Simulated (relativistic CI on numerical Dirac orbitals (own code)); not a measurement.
Calculated at this level of theory: Dirac-Coulomb-Breit CI, orbitals from a KLI potential per configuration, model QED (radiative potential, 1s self-energy scaled to tabulated hydrogen-like ionisation energies), unscaled Slater integrals (own radial code, finite nucleus).

Configurations in the expansion (outside the closed core [Kr]): 4d¹⁰4f¹⁴5s, 4d¹⁰4f¹⁴5p, 4d¹⁰4f¹⁴5d, 4d¹⁰4f¹³5s², 4d¹⁰4f¹⁴5f, 4d¹⁰4f¹⁴5g, 4d¹⁰4f¹³5s5p, 4d¹⁰4f¹⁴6s, 4d⁹4f¹⁴5s², 4d¹⁰4f¹³5s5d, 4d¹⁰4f¹⁴6p, 4d¹⁰4f¹³5s5f, 4d⁹4f¹⁴5s5p, 4d¹⁰4f¹⁴6d, 4d¹⁰4f¹³5s6s, 4d¹⁰4f¹⁴6f, 4d¹⁰4f¹³5s5g. Double excitations out of closed p, d and f shells are left out; levels of such configurations are missing from the list, as are those of other unlisted configurations, and high levels can miss mixing partners.

At this charge energies of transitions that change n are usually good to better than 1 %, and those within a shell (Δn = 0) to a few per cent.

Outline of the computed level scheme of Hs XLVIII. Lowest level of each configuration: 4d¹⁰4f¹⁴5s ²S1/2 at 0.000 eV; 4d¹⁰4f¹⁴5p ²P°1/2 at 104.237 eV; 4d¹⁰4f¹³5s² ²F°7/2 at 353.177 eV; 4d¹⁰4f¹³5s5p ⁴D7/2 at 445.713 eV; 4d¹⁰4f¹⁴5d ²D3/2 at 480.040 eV; 4d¹⁰4f¹⁴5f ²F°5/2 at 710.435 eV; 4d¹⁰4f¹³5s5d ⁴P°5/2 at 826.592 eV; 4d¹⁰4f¹⁴6s ²S1/2 at 843.422 eV; 4d⁹4f¹⁴5s² ²D5/2 at 848.668 eV.

Some strong electric-dipole decays among the lowest 45 levels: 4d¹⁰4f¹⁴6s ²S1/2 → 4d¹⁰4f¹⁴5p ²P°3/2 (7.3e+12 s⁻¹); 4d⁹4f¹⁴5s² ²D5/2 → 4d¹⁰4f¹³5s² ²F°7/2 (5.5e+12 s⁻¹); 4d¹⁰4f¹³5s5d ²H°11/2 → 4d¹⁰4f¹³5s5p ²G9/2 (3.9e+12 s⁻¹); 4d¹⁰4f¹³5s5p ²F5/2 → 4d¹⁰4f¹³5s² ²F°5/2 (3.7e+12 s⁻¹); 4d¹⁰4f¹³5s5p ²F7/2 → 4d¹⁰4f¹³5s² ²F°7/2 (3.7e+12 s⁻¹); 4d¹⁰4f¹⁴5d ²D3/2 → 4d¹⁰4f¹⁴5p ²P°1/2 (3.6e+12 s⁻¹); 4d¹⁰4f¹³5s5p ²G9/2 → 4d¹⁰4f¹³5s² ²F°7/2 (3.5e+12 s⁻¹); 4d¹⁰4f¹³5s5p ²G7/2 → 4d¹⁰4f¹³5s² ²F°5/2 (3.5e+12 s⁻¹).

LS names give the leading component of a level, which can be under half, so a name can repeat, a term be missing and a line seem to break the LS rules.

Time and hardware: the run behind this took 1.5 s of wall time on one thread of Intel Xeon Platinum 8488C (Sapphire Rapids). The host was shared, so the time is rough.
